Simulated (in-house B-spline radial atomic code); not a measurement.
## Ionising Pu with different functionals

Computed with an all-electron radial atomic-structure program (B-spline basis): four-component Dirac-Coulomb Hamiltonian, Fermi nucleus of rms radius 5.8948 fm, spin-restricted, spherical fractional occupations for the functionals. The ionisation energy is the difference of two self-consistent energies, [Rn] 5f6 7s2 → [Rn] 5f6 7s1, without Breit or QED terms; ε is the level of the shell that loses the electron (mean over j).

Hybrids are left out here: with spherical fractional occupations of an open shell their exact exchange keeps a self-interaction that integer-occupation calculations don't have.

```
           method  rung  ΔSCF (eV)  -ε(7s) (eV)
         LDA VWN5   LDA       6.58         4.04
 relativistic LDA   LDA       6.55         4.02
         LDA PW92   LDA       6.58         4.05
LDA exchange-only   LDA       5.71         3.23
              PBE   GGA       6.34         3.86
           PBEsol   GGA       6.37         3.90
             BLYP   GGA       6.30         3.76
             RPBE   GGA       6.22         3.79
             PW91   GGA       6.38         3.91
             BP86   GGA          ?            ?
             AM05   GGA          ?            ?
             OLYP   GGA       5.94         3.50
```

What does AM05 give?

ΔSCF 6.30 eV, and -ε(7s) = 3.82 eV.

What does BP86 give?

ΔSCF 6.53 eV, and -ε(7s) = 4.02 eV.

How do they compare with the NIST value?

NIST lists 6.026 eV (measured, ground level to ground level). Errors run from -0.32 to +0.55 eV; OLYP is closest (-0.09 eV), but part of that can be cancellation, since the calculations leave out Breit-QED terms, spin polarisation, the choice among j levels, multiplet and fine-structure energies.

Run times: 12 timed runs behind this took 3 to 3.3 s of wall time each (median 3.1 s), on one thread (processor not recorded).
